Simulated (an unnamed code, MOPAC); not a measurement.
System: phosphorus nitride, PN (charge 0, singlet). SMILES: P#N
Geometry from a B3LYP-D3(BJ)/def2-TZVP (unnamed code) optimisation:
```xyz
2

N      0.0000     0.0000    -1.0110
P      0.0000     0.0000     0.4718
```
Charge 0, spin multiplicity 1.

Wanted: vertical ionisation energy to the doublet, in eV. Conventions: no spin-orbit coupling; 6-31G* and kin with 6d, 5d where marked; each state is the SCF solution reached for its charge and spin; non-relativistic; UHF or UKS for open shells. Ab initio and DFT rows: single points at B3LYP-D3(BJ) geometries (unnamed code). Semi-empirical rows: differences of heats of formation at the shared geometry for vertical values.

```csv
species,coefficient,"E at B3LYP/6-31G* (unnamed code), Eh","E at B3LYP/def2-TZVPD (unnamed code), Eh","heat of formation at MNDO (MOPAC), kcal/mol"
"charge 1, doublet",+1,-395.62722,-395.68134,312.74
"charge 0, singlet",-1,-396.06165,-396.11697,40.76
```

 1 Eh = 27.2114 eV and 1 eV = 23.0605 kcal/mol.

Task: Work the quantity out at each level.

Result: 
- B3LYP/6-31G*: the sum of coefficient times E is 0.43443 Eh, or 11.821 eV. Result: 11.82 eV.
- B3LYP/def2-TZVPD: the sum of coefficient times E is 0.43563 Eh, or 11.854 eV. Result: 11.85 eV.
- MNDO: the sum of coefficient times heat of formation is 271.98 kcal/mol, or 11.79 eV.
